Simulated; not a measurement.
# Which is lower?

Two relaxed structures of C$_{2}$H$_{4}$SSi, singlet (PBE0-D4/def2-TZVP; forces vanish, vibrations not checked).

A:

Si1  (-0.388, 0.769, -0.292)
C2  (-0.272, -0.570, 0.897)
C3  (0.592, -1.605, 0.769)
S4  (2.207, -1.389, 0.438)
H5  (0.293, 0.527, -1.589)
H6  (-1.767, 1.289, -0.503)
H7  (2.542, -2.657, 0.121)
H8  (-1.073, -0.612, 1.633)
(Å)

B:

Si1  (-0.323, 0.985, -0.423)
C2  (-0.339, -0.739, 0.271)
C3  (0.775, -1.328, 0.598)
S4  (2.129, -1.987, 0.972)
H5  (-0.945, 0.997, -1.773)
H6  (-1.102, 1.897, 0.455)
H7  (1.083, 1.445, -0.510)
H8  (-1.278, -1.269, 0.410)
(Å)

Computed with an electronic-structure code (basis: def2-TZVPP); correlated methods freeze the cores. B3LYP uses VWN-RPA correlation.

**Question.** Which structure is lower at CCSD(T), and by how much? (Judge from chemistry; the value comes from the calculation.)

**Answer.** Computed: B, by 248.7 kJ/mol (electronic energy, against the other). By their contacts, A is C₂H₄SSi ([SiH2][CH][C][SH]) and B is C₂H₄SSi ([SiH3]C=C=S).

All methods give the same order:

```tsv
method	E(B) − E(A) (kJ/mol)
PBE-D4	-222.4
r2SCAN-D4	-240.3
PBE0-D4	-244.0
B3LYP-D4	-244.4
wB97M-V	-262.8
HF	-297.7
MP2	-276.2
CCSD	-262.8
CCSD(T)	-248.7
```

No T1 diagnostic of these runs exceeds 0.029. The T1 diagnostic is large here, which may signal multireference character or strong orbital relaxation, so CCSD(T) is less sure. The restricted Hartree–Fock reference is unstable towards an unrestricted one at one or more of these structures. A large double-excitation amplitude points to some diradical character; no triplet was computed.

Labels in which every atom is bracketed show which atoms are joined, not bond orders.

For scale, one of the runs: CCSD(T)/def2-TZVPP, 202 basis functions, launched by `dft run in.yaml --threads 2 --pin off --events-out ev --progress --plain --max-ram 4352MiB`. Hardware: 2 CPU threads of an Intel Xeon 6975P-C, shared host. Wall time 28 s; peak host memory 2.5 GiB.
